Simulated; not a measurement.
Species: the astatine ion At4+. Configuration: [Hg] 6p1 (the NIST ground configuration). All-electron calculation, Dirac Kohn-Sham, PBE, spin-unpolarised, spherical densities, finite nucleus; open shells are shared between the two j in proportion to 2j + 1; Fermi nuclear charge, rms radius 5.5391 fm. Program: a radial shooting solver on a logarithmic mesh with Libxc functionals. Some entries of the table are withheld. Estimate them.

| orbital | occ. | eigenvalue (eV) | <r^2> (bohr^2) |
|---|---|---|---|
| 1s1/2 | 2 | -95714.29 | 0.0003254 |
| 2s1/2 | 2 | -17371.88 | 0.004856 |
| 2p1/2 | 2 | (1) | 0.003395 |
| 2p3/2 | 4 | (2) | 0.004571 |
| 3s1/2 | 2 | -4270.087 | 0.03142 |
| 3p1/2 | 2 | -3971.188 | 0.02844 |
| 3p3/2 | 4 | -3385.141 | 0.03470 |
| 3d3/2 | 4 | -2895.249 | 0.02633 |
| 3d5/2 | 6 | -2771.996 | 0.02801 |
| 4s1/2 | 2 | (3) | 0.1490 |
| 4p1/2 | 2 | -906.4494 | 0.1503 |
| 4p3/2 | 4 | -760.0892 | 0.1802 |
| 4d3/2 | 4 | -546.0517 | 0.1846 |
| 4d5/2 | 6 | -518.7513 | 0.1947 |
| 4f5/2 | 6 | -239.8655 | (4) |
| 4f7/2 | 8 | -233.3681 | (5) |
| 5s1/2 | 2 | -227.8694 | 0.6971 |
| 5p1/2 | 2 | -180.7934 | 0.7826 |
| 5p3/2 | 4 | -150.9234 | 0.9494 |
| 5d3/2 | 4 | -83.6036 | 1.356 |
| 5d5/2 | 6 | -79.6094 | 1.442 |
| 6s1/2 | 2 | -57.7590 | 3.659 |
| 6p1/2 | 0.333333 | -45.4698 | 4.632 |
| 6p3/2 | 0.666667 | -40.8050 | 5.545 |

Answer. 
(1) 2p1/2 eigenvalue (eV): -16716.61
(2) 2p3/2 eigenvalue (eV): -14116.87
(3) 4s1/2 eigenvalue (eV): -1038.004
(4) 4f5/2 <r^2> (bohr^2): 0.2043
(5) 4f7/2 <r^2> (bohr^2): 0.2100

Run time: the calculation behind this took 0.22 s (wall time) on one thread (processor not recorded).
